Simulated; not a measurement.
Stepwise reaction of `[SH][Ga]([SH])[SH]` with methanol, as a gas-phase model of exchange steps in deposition or etching. ΔE in kJ/mol.

Isolated molecules relaxed with PBE0-D4/def2-TZVP; ΔE leaves out vibrations. CCSD(T)/CBS adds triple-zeta CCSD(T) − MP2 to the extrapolated MP2 energy (def2 sets, frozen cores). This one scheme is used for every species. Functionals use def2-TZVPP. B3LYP here is the variant with VWN-RPA as its local correlation; programs differ in this. For Ga outer-core shells are correlated without core-valence functions, which leaves a few kJ/mol of doubt a bond. Scalar relativity is left out up to krypton. One conformer a species, not always the lowest.

```tsv
step	reaction	PBE-D4	B3LYP-D4	ωB97M-V	CCSD(T)/CBS
1	`[SH][Ga]([SH])[SH]` + CH₃OH → `C[O][Ga]([SH])[SH]` + H₂S	38.7	33.4	34.7	34.2
2	`C[O][Ga]([SH])[SH]` + CH₃OH → `C[O][Ga]([SH])[O]C` + H₂S	44.0	37.5	39.1	38.4
3	`C[O][Ga]([SH])[O]C` + CH₃OH → `C[O][Ga]([O]C)[O]C` + H₂S	48.3	40.9	43.0	41.8
```

**Question.** By hand: ΔE of the 3 steps together at CCSD(T)/CBS.

**Answer.** (34.2) + (38.4) + (41.8) = 114.4 kJ/mol, or 38.1 kJ/mol a step.

In ΔE each step is higher than the one before. All are uphill at CCSD(T)/CBS. PBE-D4 differs from CCSD(T)/CBS by 4.5 to 6.5 kJ/mol a step. Isolated molecules leave out the surface, adducts and barriers. Largest T1 diagnostic: 0.014.

Wall times of runs on species here (3 to 16 atoms): PBE-D4/def2-TZVPP single point (6 runs), 0.2 to 7.5 s each on 2 to 4 threads, plus one NVIDIA H100 GPU for 2 of the runs; PBE0-D4/def2-TZVP vibrational analysis (4 runs), 2.9 s to 2.2 min each on 2 to 4 threads, plus one NVIDIA H100 GPU for one of the runs. The processor was AMD EPYC 7R13 (where recorded). Some hosts and some GPUs were shared, and the program was a development build.
